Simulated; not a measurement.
Excited configurations of the plutonium ion Pu3+: one electron is placed in a higher orbital outside [Rn] 5f4. The ground configuration is [Rn] 5f5. All-electron calculation, Dirac Kohn-Sham, PBE, spin-unpolarised, spherical densities, point nucleus; open shells are shared between the two j in proportion to 2j + 1. Program: a radial shooting solver on a logarithmic mesh with Libxc functionals. Excitation = E - E(ground); binding = E(ion) - E, where the ion is the core of charge +4; n* = 4/sqrt(2 binding) in atomic units, and the quantum defect is n - n*. Eigenvalue and <r> are those of j = l + 1/2.

| outer orbital | excitation (eV) | binding (eV) | n* | eigenvalue (eV) | <r> (bohr) |
|---|---|---|---|---|---|
| 6d | 6.561 | 28.774 | 2.751 | -23.784 | 2.435 |
| 6f | 21.720 | 13.615 | 3.999 | -11.380 | 4.575 |
| 7s | 7.421 | 27.914 | 2.793 | -24.431 | 3.094 |
| 7p | 13.857 | 21.478 | 3.184 | -18.028 | 3.889 |
| 7d | 20.759 | 14.576 | 3.865 | -12.658 | 5.145 |
| 7f | 26.369 | 8.966 | 4.927 | -7.788 | 7.859 |

The Delta-SCF ionisation energy is 35.335 eV (NIST Atomic Spectra Database: 35.0 eV, semi-empirical). Self-interaction in the functional shifts the binding energies and quantum defects, so they are the method's values and not measured ones. Spin polarisation and multiplet splitting are left out, so open shells lie too high by an amount that depends on their filling. Sharing an open shell by 2j + 1 raises it above the true ground level by a part of the spin-orbit splitting, which enters the differences from NIST.

Beside tabulated values, note that spin-unpolarised runs miss the spin-polarisation part of the exchange energy of open shells.

Cost: 8 timed runs behind this needed 0.27 to 0.33 s of wall time each (median 0.29 s), on one thread (processor not recorded).
